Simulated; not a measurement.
Gas-phase electronic energies from the program, PBE0-D4/def2-TZVP geometries. CCSD(T)/CBS adds triple-zeta CCSD(T) − MP2 to the extrapolated MP2 energy (def2 sets, frozen cores). Functionals use def2-TZVPP. HSE06 is defined as in plane-wave codes. def2 core potentials past Kr. For Sn outer-core shells are correlated without core-valence functions, which leaves a few kJ/mol of doubt a bond. Scalar relativity is left out up to krypton. Each species was taken in one conformer, which may not be the lowest.

Reaction (redistribution): `[NH2][SnH]([OH])[Cl]` + `[F][Zn][CH2]S` → `[NH2][SnH]([OH])[SH]` + `[F][Zn][CH2]Cl`

`[NH2][SnH]([OH])[Cl]`:

```xyz
8

N     0.145   -1.330    0.862
Sn    0.215    0.518    0.111
O    -1.632    0.892   -0.381
Cl    1.393    0.682   -1.909
H     1.044   -1.727    1.102
H    -0.348   -1.983    0.266
H     0.883    1.640    1.194
H    -1.700    1.308   -1.245
```

`[F][Zn][CH2]S`:

```xyz
7

F    -0.887    2.799    1.027
Zn   -0.339    1.349    0.212
C     0.240   -0.282   -0.626
S    -0.302   -1.747    0.300
H     1.314   -0.315   -0.812
H    -0.258   -0.365   -1.594
H     0.232   -1.440    1.492
```

`[NH2][SnH]([OH])[SH]`:

Cartesian coordinates in Å:
```
N -0.786 -0.214 1.667
Sn 0.165 -0.409 -0.089
O 1.894 0.443 0.265
S -0.904 0.799 -1.880
H -0.548 0.653 2.132
H -1.794 -0.283 1.615
H 0.384 -2.040 -0.519
H 2.087 1.130 -0.379
H -0.498 -0.079 -2.813
```

`[F][Zn][CH2]Cl`:

```xyz
6

F    -2.733    0.789   -0.878
Zn   -1.097    0.385   -0.413
C     0.696   -0.080    0.116
Cl    0.621   -1.419    1.303
H     1.214    0.749    0.596
H     1.299   -0.424   -0.723
```

Problem. Is it downhill or uphill in electronic energy at CCSD(T)/CBS, and by how much? (Estimate.)

Solution. The calculation gave: Uphill: ΔE = +12.1 kcal/mol.

Problem. What do these levels give: PBE0-D4, r2SCANh-D4, B2PLYP, BLYP, r2SCANh, HSE06, CAM-B3LYP, MP2/def2-SVP, MP2/def2-TZVPP, MP2/def2-QZVPP, HF/CBS(def2), MP2/CBS(def2)? (Best estimate.)

Solution. The calculation gave: PBE0-D4 11.9, r2SCANh-D4 12.5, B2PLYP 12.3, BLYP 11.6, r2SCANh 12.5, HSE06 11.9, CAM-B3LYP 12.6, MP2/def2-SVP 13.9, MP2/def2-TZVPP 12.3, MP2/def2-QZVPP 12.5, HF/CBS(def2) 13.8, MP2/CBS(def2) 12.5 kcal/mol.

Largest T1 diagnostic among the species: 0.016.

In def2-TZVPP, CCSD(T) changes the Hartree–Fock value by −1.7 kcal/mol (the triples alone add −0.3 kcal/mol) and MP2 changes it by −1.2 kcal/mol. From BLYP to BHLYP (50 % exact exchange), in def2-TZVPP and without D4, ΔE moves by +1.3 kcal/mol. At CCSD(T), def2-SVP lies +1.1 kcal/mol from the extrapolated value and def2-TZVPP −0.2 kcal/mol.

Wall-clock times of runs on species here (6 to 9 atoms): PBE0-D4/def2-TZVPP single point (4 runs), 2.2 to 2.9 s each; CCSD(T)/def2-SVP single point (2 runs), 3.7 to 3.9 s each; r2SCANh-D4/def2-TZVPP single point (4 runs), 3.9 to 4.7 s each; PBE0-D4/def2-TZVP relaxation (4 runs), 14 s to 2.1 min each; PBE0-D4/def2-TZVP vibrational analysis (4 runs), 62 s to 1.9 min each; CCSD(T)/def2-TZVPP single point (2 runs), 70 s to 1.9 min each. They ran on 4 threads of Arm Neoverse V1 or Arm Neoverse V2 (where recorded). Some hosts were shared with other jobs. The program was a development build.
